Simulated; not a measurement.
PBE against PBE0 for H9NSi3, multiplicity 1. Each level is taken at its own relaxed geometries (where no basis is named, def2-TZVP; DFT functionals carry a dispersion term only where D3 is named).

The structure compared is the lowest at PBE0 among those that both levels reach and that pass the checks made (modes over 15 cm⁻¹, clear bonding, no singlet with degenerate open orbitals and, where defined, T1 under 0.022 for singlets or 0.03 for open shells and <S²> within 0.1 of the pure value). Its geometry at PBE0:

```xyz
13

Si    -1.3746     1.0500    -0.1534
Si    -0.2273    -1.6763     0.3919
Si     1.6019     0.6265    -0.2382
N      0.0000     0.0001     0.0002
H     -2.5885     0.2289     0.1036
H     -1.3210     2.1645     0.8296
H     -1.4618     1.6369    -1.5168
H     -1.0451    -2.3701    -0.6381
H      1.1207    -2.3033     0.4493
H     -0.8999    -1.8417     1.7077
H      1.4675     2.0731    -0.5587
H      2.2935    -0.0602    -1.3613
H      2.4346     0.4717     0.9841
```
Charge 0, spin multiplicity 1.

```
quantity                                                                  PBE   PBE0  PBE − PBE0
----------------------------------------------------------------------  -----  -----  ----------
C3v saddle (mode on H atoms) above the C3h minimum (kcal/mol)             0.7    1.0        -0.2
N[SiH]([SiH3])[SiH3] (C1) above [SiH3]N([SiH3])[SiH3] (C3h) (kcal/mol)   17.3   20.7        -3.4
N[SiH2][SiH2][SiH3] (C1) above [SiH3]N([SiH3])[SiH3] (C3h) (kcal/mol)    15.8   18.8        -3.0
[SiH3]N[SiH2][SiH3] (C1) above [SiH3]N([SiH3])[SiH3] (C3h) (kcal/mol)     9.2   10.8        -1.7
mean N–Si bond (Å)                                                      1.751  1.737      +0.014
mean Si–H bond (Å)                                                      1.497  1.487      +0.009
highest mode (cm⁻¹)                                                      2166   2229         -63
harmonic zero-point energy (kcal/mol)                                   49.81  51.47       -1.66
```

Energy differences are electronic, without zero-point terms. The ab initio and DFT runs are restricted. Only some starts were tried; other isomers or loose complexes may lie lower. Modes are matched by rank, not by symmetry. 

PBE0 is itself an approximate functional, so these are differences between two approximations. Differences are taken before rounding.
Bonds are judged by distance (1.2 times the sum of covalent radii, 1.32 for bridging hydrogen, 1.5 where pieces are held stiffly; atoms across a flat four-ring of two O, N, S or halogen bridges, and doubly bridged s-block atoms, are not joined).
